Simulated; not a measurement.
Cu(C2H4)Me (C₃H₇Cu). Charge 0, multiplicity 1. Geometry PBE-D4/def2-SVP, basis def2-TZVP.

| run | HOMO (eV) | LUMO (eV) |
| --- | --- | --- |
| A | -5.50 | -2.05 |
| B | -8.28 | 0.44 |
| C | -5.01 | -2.54 |
| D | -8.72 | 0.61 |
| E | -7.37 | -0.52 |
| F | -8.32 | 0.55 |

LC-ωPBE has ω = 0.4 bohr⁻¹.

Q: The runs used CAM-B3LYP, LC-ωPBE, PBE, r2SCANh, ωB97M-V, ωB97X-V. Estimate which is which.

A: A r2SCANh (10 % exact exchange); B ωB97M-V (range-separated); C PBE (0 % exact exchange); D LC-ωPBE (range-separated); E CAM-B3LYP (range-separated); F ωB97X-V (range-separated). Exact exchange lowers occupied and raises empty levels; among semilocal functionals meta-GGAs tend to open the gap a little, and such runs are hard to tell apart. The gap grows from 2.47 eV (PBE) to 9.33 eV (LC-ωPBE).

Run times: 6 timed runs behind this (inputs of 11 atoms) took 2.8 to 11 s of wall time each (median 4.9 s), on 4 threads of Arm Neoverse V1. The hosts were shared, and the program was a development build.
